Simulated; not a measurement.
Results of a calculation; reference values are marked as such.
Excited configurations of No74+: one electron is placed in a higher orbital outside [Ar] 3d9. The ground configuration is [Ar] 3d10. Level of theory: scalar-relativistic Kohn-Sham, BLYP, spin-polarised, spherical densities, point nucleus; open shells are filled with parallel spins first (spin-orbit coupling, left out, can overturn this in heavy ions) (a radial shooting solver on a logarithmic mesh with Libxc functionals). Excitation = E - E(ground); binding = E(ion) - E, where the ion is the core of charge +75; n* = 75/sqrt(2 binding) in atomic units. These energies are relativistic, and a one-electron ion of charge +75 with no core already has n* below n in this formula (scalar-relativistic equation, point nucleus: 4s 3.866, 5s 4.860, 5d 4.962, 7d 6.956, 7f 6.973). The quantum defect is therefore taken as that value minus n*, so that it holds no relativistic shift of the bare ion.

outer orbital  excitation (eV)  binding (eV)     n*  quantum defect  eigenvalue (eV)  <r> (bohr)
4s                      3435.0        6374.5  3.465           0.401          -6333.8      0.2411
5s                      5960.2        3849.3  4.459           0.401          -3827.4      0.3988
5d                      6485.7        3323.8  4.798           0.164          -3302.1      0.4218
7d                      8147.3        1662.2  6.785           0.170          -1652.1      0.8826
7f                      8197.4        1612.1  6.890           0.083          -1601.6      0.8701

The Delta-SCF ionisation energy is 9809.5 eV (NIST Atomic Spectra Database: 9680 eV, theoretical). Self-interaction in the functional shifts the binding energies and quantum defects, so they are the method's values and not measured ones. Open shells are spherical and high-spin; term and fine-structure splittings are not resolved. Spin-orbit splitting is averaged out at the scalar-relativistic level.

Timing: 7 timed runs behind this took 0.15 to 0.24 s of wall time each (median 0.16 s), on one thread (processor not recorded).
